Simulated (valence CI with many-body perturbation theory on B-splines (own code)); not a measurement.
Sensitivity of CI+MBPT for Th XXVII

Calculated by valence CI with perturbative core correlation (CI+MBPT): four valence electrons over a frozen Dirac-Fock core [Kr] 4d10 4f14, a basis of 6 s, 6 p, 5 d, 3 f, 1 g functions for each j, with the one-electron correlation potential Σ1, the two-electron term Σ2, the three-electron term Σ3, Breit, model QED; selected CI, second order for the rest, scaled by the run's own slope (own B-spline code, finite nucleus).

No measured spectrum was set against this ion. As an estimate, large intervals hold to a few tenths of a per cent, small ones and those within an open d or f shell to about a per cent. The list stops below the first excitations out of the core.

The reference run has the lowest level (5s^2 5p1/2^2) J=0 and an ionisation energy of 816.438 eV. Its largest variational space holds 5767 state functions.

Levels are named by their leading jj configuration (3d3/2^4 stands for four electrons in 3d with j = 3/2), which in mixed levels can hold well under half, so a name can repeat and another be missing.

Changed runs:
A. hole-hole ladder in Σ2 on → off
B. natural orbitals for correlation on → off
C. scale of Σ1 1 → 0
D. highest l in the core sums 6 → 1 (bad on purpose)

Excitation energies of the reference run in cm⁻¹, and shifts in cm⁻¹:

```csv
Level,Reference,A,B,C,D
(5s^2 5p1/2 5p3/2) J=1,455045,-113,-195,-5070,-7081
(5s^2 5p1/2 5p3/2) J=2,475146,-84,-61,-5093,-6665
(5s^2 5p3/2^2) J=2,946027,-132,-160,-10174,-13489
(5s 5p1/2^2 5p3/2) J=2,952604,-169,-228,-5659,-9664
(5s^2 5p3/2^2) J=0,989686,-30,+145,-10215,-12286
(5s 5p1/2^2 5p3/2) J=1,1018550,-99,-3.8,-5770,-3396
Ionisation energy (eV),816.438,-0.030,-0.057,-2.875,-3.379
```

Run times: 5 timed runs behind this needed 19 to 75 s of wall time each (median 72 s), on one thread of Arm Neoverse V2. The hosts were shared with other jobs, which can slow a run.
